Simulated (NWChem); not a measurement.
System: AlPH₆O₃; SMILES of its parts P.[OH][Al]([OH])[OH]

NWChem input:

```
start job
memory heap 200 mb stack 900 mb global 1100 mb
geometry units angstroms noautosym nocenter noautoz
  Al     0.012719    -0.695335    -0.115223
  O      1.484593    -1.021631     0.734967
  H      2.243040    -1.304346     0.208275
  O      0.047854    -0.703817    -1.845621
  H     -0.745098    -1.016193    -2.299765
  O     -1.485352    -1.052208     0.674775
  H     -1.437042    -1.522249     1.516987
  P     -0.019098     1.850999     0.217305
  H      1.003258     2.633751    -0.363059
  H      0.043691     2.374842     1.527423
  H     -1.128929     2.592472    -0.244459
end
basis spherical
  * library 6-31g*
end
dft
  xc xpbe96 cpbe96
  iterations 150
end
tddft
  cis
  nroots 8
  notriplet
end
task tddft energy
```

Output (shortened):

```
             Northwest Computational Chemistry Package (NWChem) 7.3.0
             --------------------------------------------------------

                             Geometry "geometry" -> ""
                             -------------------------

 Output coordinates in angstroms (scale by  1.889725989 to convert to a.u.)

  No.       Tag          Charge          X              Y              Z
 ---- ---------------- ---------- -------------- -------------- --------------
    1 Al                  13.0000     0.01271900    -0.69533500    -0.11522300
    2 O                    8.0000     1.48459300    -1.02163100     0.73496700
    3 H                    1.0000     2.24304000    -1.30434600     0.20827500
    4 O                    8.0000     0.04785400    -0.70381700    -1.84562100
    5 H                    1.0000    -0.74509800    -1.01619300    -2.29976500
    6 O                    8.0000    -1.48535200    -1.05220800     0.67477500
    7 H                    1.0000    -1.43704200    -1.52224900     1.51698700
    8 P                   15.0000    -0.01909800     1.85099900     0.21730500
    9 H                    1.0000     1.00325800     2.63375100    -0.36305900
   10 H                    1.0000     0.04369100     2.37484200     1.52742300
   11 H                    1.0000    -1.12892900     2.59247200    -0.24445900

 Effective nuclear repulsion energy (a.u.)     297.8449691174

  pbe96 is a nonlocal functional; adding pw91lda local functional.

                                 NWChem DFT Module
                                 -----------------

 Summary of "ao basis" -> "ao basis" (spherical)
 ------------------------------------------------------------------------------
       Tag                 Description            Shells   Functions and Types
 ---------------- ------------------------------  ------  ---------------------
 Al                          6-31g*                  8       18   4s3p1d
 O                           6-31g*                  6       14   3s2p1d
 H                           6-31g*                  2        2   2s
 P                           6-31g*                  8       18   4s3p1d

            General Information
            -------------------
          SCF calculation type: DFT
          Wavefunction type:  closed shell.
          No. of atoms     :    11
          No. of electrons :    58
           Alpha electrons :    29
            Beta electrons :    29
          Charge           :     0
          Spin multiplicity:     1
          Use of symmetry is: off; symmetry adaption is: off
          Maximum number of iterations: 150
          AO basis - number of functions:    90
                     number of shells:    46
          Convergence on energy requested:  1.00D-06
          Convergence on density requested:  1.00D-05
          Convergence on gradient requested:  5.00D-04

              XC Information
              --------------
          PerdewBurkeErnzerhof Exchange Functional  1.000
            Perdew 1991 LDA Correlation Functional  1.000 local
           PerdewBurkeErnz. Correlation Functional  1.000 non-local

             Grid Information
             ----------------
          Grid used for XC integration:  medium
          Radial quadrature: Mura-Knowles
          Angular quadrature: Lebedev.
          Tag              B.-S. Rad. Rad. Pts. Rad. Cut. Ang. Pts.
          ---              ---------- --------- --------- ---------
          Al                  1.25       88          10.0       590
          O                   0.60       49          11.0       434
          H                   0.35       45          12.0       434
          P                   1.00       88          10.0       590
          Grid pruning is: on
          Number of quadrature shells:   593
          Spatial weights used:  Erf1

      Superposition of Atomic Density Guess
      -------------------------------------

 Sum of atomic energies:        -809.74122950

      Non-variational initial energy
      ------------------------------

[...]

                                NWChem TDDFT Module
                                -------------------

            General Information
            -------------------
           No. of orbitals :     180
            Alpha orbitals :      90
             Beta orbitals :      90
        Alpha frozen cores :       0
         Beta frozen cores :       0
     Alpha frozen virtuals :       0
      Beta frozen virtuals :       0
         Spin multiplicity :       1
    Number of AO functions :      90
        Use of symmetry is : off
      Symmetry adaption is : off
         Schwarz screening :  0.10D-07

              XC Information
              --------------
   PerdewBurkeErnzerhof Exchange Functional   1.00
     Perdew 1991 LDA Correlation Functional   1.00 local
    PerdewBurkeErnz. Correlation Functional   1.00 non-local

             TDDFT Information
             -----------------
          Calculation type : Tamm-Dancoff TDDFT
         Wavefunction type : Restricted singlets
          No. of electrons :      58
           Alpha electrons :      29
            Beta electrons :      29
              No. of roots :       8
          Max subspacesize :    5600
            Max iterations :     100
               Target root :       1
           Target symmetry : none
      Symmetry restriction : off
                 Algorithm : Optimal
        Davidson threshold :  0.10D-03

    8 smallest eigenvalue differences (eV)
--------------------------------------------------------
  No. Spin  Occ  Vir  Irrep   E(Occ)    E(Vir)   E(Diff)
--------------------------------------------------------
    1    1   29   30 a        -0.223    -0.020     5.537
    2    1   29   31 a        -0.223    -0.020     5.538
    3    1   28   30 a        -0.225    -0.020     5.579
    4    1   27   30 a        -0.225    -0.020     5.579
    5    1   28   31 a        -0.225    -0.020     5.579
    6    1   27   31 a        -0.225    -0.020     5.580
    7    1   29   32 a        -0.223     0.000     6.095
    8    1   28   32 a        -0.225     0.000     6.136
--------------------------------------------------------

  Entering Davidson iterations
  Restricted singlet excited states

  Iter   NTrls   NConv    DeltaV     DeltaE      Time
  ----  ------  ------  ---------  ---------  ---------
    1      8       0     0.10E+00   0.10+100        6.7
    2     16       0     0.44E-01   0.78E-02        6.6
    3     24       1     0.39E-01   0.47E-02        6.5
    4     31       3     0.13E-01   0.16E-02        6.3
    5     36       7     0.14E-02   0.20E-03        5.1
    6     37       7     0.11E-03   0.20E-05        3.5
    7     38       8     0.68E-04   0.15E-07        4.1
  ----  ------  ------  ---------  ---------  ---------
  Convergence criterion met

  Ground state a        -812.611104456339 a.u.

  ----------------------------------------------------------------------------
  Root   1 singlet a              0.205124837 a.u.                5.5817 eV
  ----------------------------------------------------------------------------
     Transition Moments    X  0.00022   Y -0.01318   Z -0.00167
     Dipole Oscillator Strength                    0.0000241319
     Electric Quadrupole                           0.0000000008
     Magnetic Dipole                               0.0000000005
     Total Oscillator Strength                     0.0000241332

     Occ.   27  a   ---  Virt.   30  a        0.70679
     Occ.   27  a   ---  Virt.   31  a       -0.08481
     Occ.   28  a   ---  Virt.   30  a        0.08691
     Occ.   28  a   ---  Virt.   31  a        0.69656
  ----------------------------------------------------------------------------
  Root   2 singlet a              0.206293686 a.u.                5.6135 eV
  ----------------------------------------------------------------------------
     Transition Moments    X -0.00041   Y  0.00130   Z -0.01484
     Dipole Oscillator Strength                    0.0000305238
     Electric Quadrupole                           0.0000000082
     Magnetic Dipole                               0.0000000409
     Total Oscillator Strength                     0.0000305729

     Occ.   23  a   ---  Virt.   30  a        0.05010
     Occ.   27  a   ---  Virt.   30  a       -0.52801
     Occ.   27  a   ---  Virt.   31  a       -0.32038
     Occ.   28  a   ---  Virt.   30  a       -0.31979
     Occ.   28  a   ---  Virt.   31  a        0.54032
     Occ.   29  a   ---  Virt.   30  a       -0.46823
  ----------------------------------------------------------------------------
  Root   3 singlet a              0.206302833 a.u.                5.6138 eV
  ----------------------------------------------------------------------------
     Transition Moments    X  0.01417   Y -0.00089   Z -0.00103
     Dipole Oscillator Strength                    0.0000278725
     Electric Quadrupole                           0.0000000082
     Magnetic Dipole                               0.0000000412
     Total Oscillator Strength                     0.0000279219

     Occ.   27  a   ---  Virt.   30  a        0.31896
     Occ.   27  a   ---  Virt.   31  a       -0.53559
     Occ.   28  a   ---  Virt.   30  a       -0.53693
     Occ.   28  a   ---  Virt.   31  a       -0.32304
     Occ.   29  a   ---  Virt.   31  a        0.46221
  ----------------------------------------------------------------------------
  Root   4 singlet a              0.211747161 a.u.                5.7619 eV
  ----------------------------------------------------------------------------
     Transition Moments    X -0.18681   Y -0.03857   Z  0.27588
     Dipole Oscillator Strength                    0.0158802093
     Electric Quadrupole                           0.0000000050
     Magnetic Dipole                               0.0000007291
     Total Oscillator Strength                     0.0158809434

[...]
```

Level: PBE/6-31G* (spherical d), TDA. Structure relaxed at the B3LYP/6-31G* (spherical d) level.
